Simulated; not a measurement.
Caution: the highest occupied level lies above zero: the isolated polyanion is unbound against loss of an electron, or held by its Coulomb barrier alone, so the level follows the basis.  By single points with PBE-D3(BJ)/def2-SVPD this is an excited spin state. This state lies 0.60 eV above the relaxed state of multiplicity 1. def2 core potentials replace the inner electrons of Y.

Cartesian coordinates (Å):
```xyz
26

C      1.3207     0.0517     0.1115
C      0.3243     1.1356     0.0373
C     -1.0984     0.7185     0.1275
C     -1.4673    -0.6492    -0.0493
C     -0.4618    -1.6795    -0.3345
C      0.9523    -1.3104    -0.1026
H      2.3846     0.3168     0.1918
H      0.6076     2.1380     0.3895
H     -1.8762     1.4873     0.2426
H     -2.5320    -0.9216    -0.0944
H     -0.7532    -2.7372    -0.2747
H      1.7276    -2.0885    -0.1488
Y     -0.0726    -0.4622     2.2773
Y     -0.0224     0.0020    -2.1687
N      1.6407    -0.2466     3.6611
H      2.2947    -1.0110     3.8873
H      2.0202     0.6002     4.1095
N     -1.4185     0.8808     3.4130
H     -2.3057     1.3207     3.1312
H     -1.3814     0.9343     4.4425
N      1.7173    -0.1651    -3.5838
H      2.5821    -0.7121    -3.4608
H      1.8934     0.4287    -4.4076
N     -1.6964     0.5938    -3.5482
H     -1.7859     0.3358    -4.5419
H     -2.5938     1.0391    -3.3069
```
Charge -2, spin multiplicity 3.

Predict the total energy and highest occupied spin orbital from PBE-D3(BJ)/def2-SVPD // PBE-D3(BJ)/def2-SVP run with an electronic-structure code.


```
Property                              Value
-----------------------------  ------------
total energy                   -14475.56 eV
highest occupied spin orbital       4.07 eV
```
